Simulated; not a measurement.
All-electron atom: the germanium ion Ge4+ in [Ar] 3d10. All-electron calculation, scalar-relativistic Kohn-Sham, PBE, spin-polarised, spherical densities, finite nucleus; Fermi nuclear charge, rms radius 4.0742 fm. Program: a radial shooting solver on a logarithmic mesh with Libxc functionals.

Radial electron density D(r) = 4 pi r^2 rho(r):

```
   r/bohr * D(r) (the largest magnitude, 45.5, reaches the edge; | marks zero)
 0.001773 |*
 0.002236 | *
 0.002842 |  *
 0.003585 |   *
 0.004557 |     *
 0.005747 |        *
 0.007306 |            *
 0.009213 |                *
  0.01171 |                       *
  0.01477 |                              *
  0.01878 |                                     *
  0.02368 |                                           *
   0.0301 |                                              *
  0.03796 |                                              *
  0.04826 |                                          *
  0.06086 |                                      *
  0.07737 |                                      *
  0.09758 |                                           *
    0.124 |                                                    *
   0.1564 |                                                      *
   0.1989 |                                              *
   0.2508 |                                 *
   0.3188 |                           *
   0.4021 |                              *
   0.5111 |                                  *
   0.6446 |                              *
   0.8195 |                   *
    1.033 |         *
    1.314 |   *
    1.657 |*
    2.106 *
    2.656 *
```

D(r) has 3 maxima, at r = 0.0329, 0.148, 0.519 bohr, and minima at 0.0697, 0.327 bohr, inside which lie 2.09, 10.98 electrons.

The calculation behind this needed 0.19 s of wall time on one thread (processor not recorded).
